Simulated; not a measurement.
Species: the iodine ion I3+. Configuration: [Kr] 4d10 5s1 5p2 6s1 (not the ground configuration). Method: scalar-relativistic Kohn-Sham, PBE, spin-polarised, spherical densities, point nucleus; open shells are filled with parallel spins first (spin-orbit coupling, left out, can overturn this in heavy ions); computed with a radial shooting solver on a logarithmic mesh with Libxc functionals.

Radial electron density D(r) = 4 pi r^2 rho(r):

```
   r/bohr * D(r) (the largest magnitude, 86.1, reaches the edge; | marks zero)
 0.004895 |              *
 0.006634 |                     *
  0.00892 |                             *
  0.01199 |                                     *
  0.01625 |                                          *
  0.02185 |                                          *
  0.02938 |                                       *
  0.03982 |                                     *
  0.05353 |                                            *
  0.07197 |                                                      *
  0.09754 |                                                      *
   0.1311 |                                           *
   0.1763 |                                        *
   0.2389 |                                               *
   0.3213 |                                    *
   0.4319 |                 *
   0.5854 |                *
    0.787 |                *
    1.058 |         *
    1.434 |   *
    1.928 | *
    2.592 |*
    3.513 *
    4.723 *
     6.35 *
    8.606 *
```

D(r) has 4 maxima, at r = 0.0191, 0.0845, 0.243, 0.698 bohr, and minima at 0.0370, 0.159, 0.511 bohr, inside which lie 1.98, 11.14, 28.98 electrons.

Cost: the run behind this took 0.26 s of wall time on one thread (processor not recorded).
